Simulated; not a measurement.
Reactions of C4H7Al, SMILES `C[C]1([AlH2])C=C1`.

Calculated with an electronic-structure code (gas phase, PBE0-D4/def2-TZVP geometries, no zero-point term in ΔE). CCSD(T)/CBS is the MP2 limit (def2-TZVPP, def2-QZVPP) plus CCSD(T) − MP2 in def2-TZVPP, frozen cores. This one scheme is used for every species. Functionals use def2-TZVPP. Elements past krypton have def2 core potentials. For Br, I outer-core shells are correlated without core-valence functions, which leaves a few kJ/mol of doubt a bond. Scalar relativity is left out up to krypton. Each species was taken in one conformer, which may not be the lowest.

```tsv
reaction	PBE0-D4 (kJ/mol)
`C[C]1([AlH2])C=C1` + H₂O → `CC1(O)C=C1` + `[AlH3]`	32
`C[C]1([AlH2])C=C1` + `O[SiH](O)O` → `O[SiH](O)[O][AlH2]` + `CC1C=C1`	-173
`C[C]1([AlH2])C=C1` + `[CH3][Al]([OH])[F]` → `[CH3][Al]([OH])[AlH2]` + `CC1(F)C=C1`	195
`C[C]1([AlH2])C=C1` → `C#[C][Al]([CH3])[CH3]`	-214
`C[C]1([AlH2])C=C1` + `O[SiH2]O` → `O[SiH2][O][AlH2]` + `CC1C=C1`	-173
`C[C]1([AlH2])C=C1` + `CCN` → `CC[NH][AlH2]` + `CC1C=C1`	-115
`C[C]1([AlH2])C=C1` + HI → `[AlH2][I]` + `CC1C=C1`	-178
`C[C]1([AlH2])C=C1` + `O[SiH](O)Br` → `O[SiH](Br)[O][AlH2]` + `CC1C=C1`	-176
```

Problem. Give the CCSD(T)/CBS values in the same order. (An estimate is asked.)

Solution. The program gave: 42, -179, 223, -240, -179, -117, -177, -183 kJ/mol.

Largest T1 diagnostic: 0.012, for `[CH3][Al]([OH])[AlH2]`.

Wall-clock times of runs on species here (2 to 12 atoms): PBE0-D4/def2-TZVPP single point (19 runs), 0.2 to 4.5 s each; PBE0-D4/def2-TZVP vibrational analysis (16 runs), 0.8 s to 3.7 min each. They ran on 2 to 4 threads of Arm Neoverse V1 or Arm Neoverse V2 (where recorded). Some hosts were shared, so the times are rough. The program was a development build.
